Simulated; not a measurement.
Reactions of CH3FS (`FCS`).

Computed with an electronic-structure code on PBE0-D4/def2-TZVP structures; ΔE is electronic, products minus reactants. CCSD(T)/CBS is the MP2 limit (def2-TZVPP, def2-QZVPP) plus CCSD(T) − MP2 in def2-TZVPP, frozen cores. This one scheme is used for every species, atoms too. Open shells (•) are unrestricted, without spin–orbit coupling. Spin–orbit coupling would lower the free atoms: a little for C, F, S. One conformer a species, not always the lowest.

Q: Order these by ΔE at CCSD(T)/CBS, lowest first. (An estimate is asked.)
A. `FCS` → `[CH]F` + H₂S
B. `FCS` + `OCS` → `FCOCS` + H₂S
C. `FCS` + H₂ → CH₃SH + H–F
D. `FCS` → C• + F• + 3 H• + S•
E. `FCS` → `[CH2]F`• + `[SH]`•
F. `FCS` + `OBF` → `FBOCF` + H₂S
G. `FCS` + `O=CO` → `O=C(O)CS` + H–F

A: C (-106.7 kJ/mol), G (-69.3 kJ/mol), B (-10.5 kJ/mol), F (+14.9 kJ/mol), E (+337.4 kJ/mol), A (+355.6 kJ/mol), D (+2015.7 kJ/mol).

Largest T1 diagnostic: 0.018, for `[CH]F`.

Wall-clock times of runs on species here: PBE0-D4/def2-TZVP vibrational analysis (14 runs), 0.15 s to 2.9 min each. They ran on 2 to 4 threads of various AMD EPYC, Arm Neoverse and Intel Xeon processors (where recorded). Some shared hosts; development build.
